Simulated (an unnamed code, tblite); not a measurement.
Cost and result up the ladder for C28H34, a nanocrystal cut from hexagonal diamond (62 atoms). Total charge 0; singlet. Geometry: PBE-D4/def2-SVP.

Cartesian coordinates in Å:
```
C -3.315 0.834 0.614
C -2.768 0.347 1.958
C -0.906 2.088 2.140
C -1.251 0.574 2.079
C -2.513 0.248 -0.560
C -2.717 -1.293 -0.658
C -0.719 2.115 -0.396
C -0.045 2.493 0.943
C -0.996 0.564 -0.429
C -0.475 -0.077 0.897
C -1.386 -2.026 -0.484
C -0.695 -1.635 0.836
C 1.312 1.771 1.020
C 1.062 0.220 1.021
C 1.631 -0.440 2.290
C 0.653 -2.362 0.980
C 1.332 -1.960 2.297
C 0.184 2.549 -1.560
C -0.236 -0.091 -1.611
C -0.458 -1.641 -1.644
C 1.515 1.789 -1.468
C 2.199 2.206 -0.156
C 1.275 0.233 -1.507
C 1.767 -0.427 -0.196
C 0.893 -2.364 -1.553
C 1.540 -1.974 -0.215
C 2.013 -0.409 -2.694
C 1.795 -1.945 -2.722
H -4.386 0.558 0.508
H -3.288 1.944 0.575
H -3.283 0.863 2.797
H -2.996 -0.732 2.087
H -1.833 2.699 2.164
H -0.357 2.326 3.075
H -0.915 0.082 3.016
H -2.865 0.727 -1.500
H -3.443 -1.638 0.108
H -3.156 -1.567 -1.641
H -1.684 2.659 -0.472
H 0.128 3.592 0.960
H -1.552 -3.126 -0.495
H -1.344 -1.945 1.684
H 1.805 2.053 1.976
H 1.223 0.056 3.194
H 2.726 -0.248 2.311
H 0.476 -3.459 0.967
H 0.667 -2.228 3.145
H 2.263 -2.549 2.431
H 0.370 3.643 -1.501
H -0.314 2.376 -2.535
H -0.628 0.338 -2.556
H -0.950 -1.923 -2.600
H 2.161 2.069 -2.327
H 2.331 3.309 -0.136
H 3.216 1.773 -0.074
H 2.856 -0.240 -0.098
H 0.724 -3.462 -1.578
H 2.517 -2.496 -0.122
H 1.654 0.063 -3.634
H 3.093 -0.160 -2.616
H 1.328 -2.261 -3.678
H 2.763 -2.484 -2.654
```

The unnamed code on 2 threads of AMD EPYC 7R13 on a shared host and a share (18 GiB) of an NVIDIA H100 80GB HBM3; xTB runs through tblite on one thread. Times are rough, summed over both states, and most runs start from the orbitals of an earlier one. ωB97M-V/def2-SVP serves as the yardstick here, not as an exact answer. The other state is a doublet.

The xTB rows come from tblite. Single mean-field runs in def2-SVP are fitted with def2-universal-jkfit. HOMO above LUMO, or a gap near zero within one spin, warns that the state may not be the lowest or that an electron is smeared out.

Raw xTB energies of ions are shifted by several eV.

```tsv
level	functions	vertical IE (eV)	difference from ωB97M-V/def2-SVP (eV)	remarks
GFN1-xTB	180	13.03	4.60	–
PBE-D4/def2-SVP (with forces)	562	7.41	-1.03	gap within one spin near zero (+1 doublet)
GFN2-xTB	146	11.81	3.38	–
PBE0-D4/def2-SVP	562	7.97	-0.47	–
ωB97M-V/def2-SVP	562	8.44	0.00	–
```

**Question.** Estimate how long each takes.

**Answer.** PBE-D4/def2-SVP (with forces) 19 s; PBE0-D4/def2-SVP 31 s; ωB97M-V/def2-SVP 54 s. On shared hardware such times vary by a factor of up to 3.
